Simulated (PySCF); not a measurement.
C3H7FN2Si2.
Atom-mapped SMILES: `[N:1]#[C:2]/[CH:3]=[CH:4]\[N:5]([SiH3:6])[SiH2:7][F:8]` (hydrogens: H9 on C3; H10 on C4; H11, H12, H13 on Si6; H14, H15 on Si7)

The calculation used TDDFT CAM-B3LYP/def2-SVPD, vertical, gas phase, core orbitals frozen in the response in PySCF 2.14.0, density-fitted response routines. Isolated species at its GFN2-xTB geometry (one conformer only). Torsions of this conformer, `[N:1]#[C:2]/[CH:3]=[CH:4]\[N:5]([SiH3:6])[SiH2:7][F:8]`: C3–C4–N5–Si6 0°, C4–N5–Si7–F8 0°.

Orbital energies (eV): HOMO-3 -11.71, HOMO-2 -11.16, HOMO-1 -10.68, HOMO -8.18, LUMO 0.03, LUMO+1 0.48, LUMO+2 0.62.

Q: Among the lowest singlets, which states do these configurations lead, and at what energies: HOMO→LUMO+2, HOMO→LUMO, HOMO→LUMO+1, HOMO-1→LUMO?

A: 

| state | leading configuration | weight | Δε (eV) | E (eV) | E − Δε (eV) | f | other configurations |
| --- | --- | --- | --- | --- | --- | --- | --- |
| S1 | HOMO→LUMO | 0.95 | 8.21 | 5.37 | -2.84 | 0.352 | – |
| S2 | HOMO→LUMO+2 | 0.66 | 8.80 | 5.50 | -3.31 | 0.0003 | H→L+3 (13%) |
| S3 | HOMO→LUMO+1 | 0.92 | 8.65 | 5.94 | -2.72 | 0.0002 | – |
| S5 | HOMO-1→LUMO | 0.88 | 10.70 | 6.82 | -3.89 | 0.0010 | – |

E − Δε runs from -3.89 to -2.72 eV. By orbital difference alone the order would be S1, S3, S2, S5. Δε is the difference of the two orbital energies.

H and L stand for HOMO and LUMO. The other states: S4 6.22 eV, f 0.0095, H→L+3 (45%), H→L+2 (28%), H→L+4 (14%); S6 6.92 eV, f 0.010, H→L+5 (49%), H→L+4 (25%), H→L+3 (12%); S7 7.25 eV, f 0.0032, H→L+4 (23%), H→L+5 (20%), H→L+3 (20%); S8 7.50 eV, f 0.0012, H→L+7 (44%), H→L+4 (15%), H→L+5 (14%).

Q: Pair triplets and singlets of the same leading configuration (75% or more in both) and give the splittings.

A: 

```
configuration  triplet  E(T) (eV)  singlet  E(S) (eV)  E(S) − E(T) (eV)
    HOMO→LUMO       T1       3.48       S1       5.37             +1.88
  HOMO→LUMO+1       T3       5.81       S3       5.94             +0.13
```

The 3 triplets are Tamm–Dancoff values, the singlets full response.

Summed over the main configurations (up to three a state, each over 8%) of all 8 singlets, the electron leaves HOMO with weight 5.76 and HOMO-1 with weight 0.88.

Timing: the TDDFT CAM-B3LYP/def2-SVPD run behind this (15 atoms in its input) took 2.8 min on one thread of AMD EPYC, with a peak memory of 1 GiB. The host was shared with other jobs.
